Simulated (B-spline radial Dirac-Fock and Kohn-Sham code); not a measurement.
Internal conversion coefficients of Og at 141 keV

Z = 118 (oganesson), transition energy 141 keV. The computed values come from an atomic code on a B-spline grid: a Dirac-Hartree-Slater potential of the neutral atom with a Latter tail (no hole, which puts coefficients of high multipoles low close above an edge), finite nucleus with surface currents. The K shell is not open to conversion at this energy. Subshells that would emit electrons below 1 keV are left out.

| subshell | electron energy (keV) | E1 | E2 | E3 | M1 | M3 |
| --- | --- | --- | --- | --- | --- | --- |
| L1 | 94.44 | 0.0267 | 1.59 | 15.0 | 18.2 | 500 |
| L2 | 95.26 | 0.0356 | 15.5 | 214 | 4.52 | 75.9 |
| L3 | 110.16 | 0.0177 | 5.08 | 48.9 | 0.0229 | 812 |
| M1 | 128.31 | 0.00678 | 0.577 | 7.07 | 4.56 | 202 |
| M2 | 128.79 | 0.00823 | 4.66 | 78.9 | 1.28 | 34.8 |
| M3 | 132.43 | 0.00467 | 1.66 | 17.1 | 0.00688 | 304 |
| M4 | 133.26 | 0.000536 | 0.0352 | 1.07 | 0.000611 | 5.87 |
| M5 | 133.84 | 0.000507 | 0.00705 | 1.93 | 0.000260 | 4.04 |
| N1 | 137.24 | 0.00203 | 0.188 | 2.45 | 1.36 | 67.4 |
| N2 | 137.50 | 0.00237 | 1.42 | 25.3 | 0.386 | 11.8 |
| N3 | 138.56 | 0.00139 | 0.522 | 5.48 | 0.00211 | 98.9 |
| N4 | 138.97 | 0.000185 | 0.0130 | 0.398 | 0.000219 | 2.27 |
| N5 | 139.13 | 0.000175 | 0.00247 | 0.732 | 9.25e-05 | 1.54 |
| N6 | 139.67 | 3.72e-06 | 4.33e-05 | 0.00253 | 1.99e-06 | 0.00794 |
| N7 | 139.71 | 4.19e-06 | 4.14e-05 | 0.000540 | 1.64e-06 | 0.000164 |
| total |  | 0.109 | 32.1 | 432 | 31.0 | 2190 |

Question: For a pure M3 transition, what fraction of decays emits a photon?

Answer: 1/(1 + α) = 0.000456 with the total α = 2190; the total includes the outer subshells that are not listed.
